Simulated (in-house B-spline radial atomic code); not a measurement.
## The polonium ion Po²⁺: [Xe] 4f14 (5d3/2)3 (5d5/2)6 6s2 6p3 (with a hole in an inner shell)

All numbers are computed (Dirac-Kohn-Sham LDA VWN5, spherical fractional occupations; Fermi nucleus of rms radius 5.5628 fm) with a radial B-spline atomic code at the basis-set limit, not measured.

Screening seen three ways: the hydrogenic charge with the same mean radius, Z_r = [3n² - l(l+1)]/(2<r>), the one with the same energy, Z_e = n√(-2ε), and Slater's rules. Values are occupation-weighted means over j. An effective charge above Z reflects the relativistic contraction of the inner shells.

```csv
shell,electrons,ε (eV),<r> (bohr),Z_r,Z_e,Slater
1s,2,-92989,0.01555,96.45,82.67,83.70
2s,2,-16792,0.06472,92.71,70.26,79.85
2p,6,-14520,0.05904,84.69,65.34,79.85
3s,2,-4093.9,0.1683,80.23,52.04,72.75
3p,6,-3435.8,0.1699,73.57,47.67,72.75
3d,10,-2702.3,0.1551,67.68,42.28,62.85
4s,2,-970.69,0.3702,64.83,33.79,56.25
4p,6,-752.01,0.3939,58.39,29.74,56.25
4d,10,-482.9,0.4147,50.64,23.83,44.85
4f,14,-198.26,0.4293,41.93,15.27,33.45
5s,2,-196.19,0.8073,46.45,18.99,26.35
5p,6,-132.46,0.912,40.02,15.60,26.35
5d,9,-56.304,1.152,29.95,10.17,13.20
6s,2,-36.625,1.921,28.10,9.84,8.15
6p,3,-23.278,2.376,22.30,7.85,8.15
```

The least bound orbital is 6p3/2 at -22.07 eV, and it is also the most diffuse (<r> = 2.457 bohr). The part-filled 5d shell lies below the filled 6s shell in orbital energy.

For the 1s electron the small component carries 10.3 % of the norm, the zero-frequency Breit interaction raises the level by 372.6 eV, self-energy by 244.2 eV, and vacuum polarisation lowers it by 53.71 eV.

Time and hardware: the calculation behind this took 1.2 s of wall time on one thread (processor not recorded).
